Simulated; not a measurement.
Input (HSE06/def2-TZVPD):

Input:
```yaml
crystal:
  periodic: [false, false, false]
  atoms:
    - {symbol: Bi, position_ang: [-0.00000000, -0.00000000, -0.19967426]}
    - {symbol: F, position_ang: [0.00000000, 0.00000000, 1.84144041]}
basis:
  gaussian:
    orbitals: def2-TZVPD
hamiltonian:
  xc: {name: HSE06}
magnetization: {spin_polarized: true, initial_magnetization: 2}
output: {forces: true}
```

Output:

```
Functional definition: HSE06
integrals: 0.03 GiB planned
645 factors; their error is unknown
integrals: 0.06 GiB planned
39 factors; integrals over basis functions are off by at most 9.4e-5 eV
mean field: 0.33 GiB planned
mean field evaluation 1: about -8553.4224 eV, gradient 2.8e1 eV
mean field evaluation 2: about -8511.0427 eV, gradient 1.1e2 eV
mean field evaluation 4: about -8555.9883 eV, gradient 2.5e0 eV
mean field evaluation 8: about -8556.0106 eV, gradient 1.3e-1 eV
mean field evaluation 16: about -8556.1241 eV, gradient 2.8e-5 eV
mean field -8556.12414579 eV, -314.4317628085 hartree, gradient 2.4e-5 eV, S^2 2.003546; 0 other end points of the search recorded, 0 dependent functions left out
the calculation of the forces begins
reference -8556.12418418 eV, -314.4317642192 hartree; 17, 15 occupied and 79, 81 virtual orbitals, 645 factors
Total energy: -8556.12418418 eV, -314.4317642192 hartree
Atom 0 at    -0.000000    -0.000000    -0.199674 Å, force    -0.000000    -0.000000     0.282426 eV/Å
Atom 1 at     0.000000     0.000000     1.841440 Å, force    -0.000000     0.000000    -0.282426 eV/Å
Dipole moment:    -0.000000    -0.000000    -0.674820 e Å
```
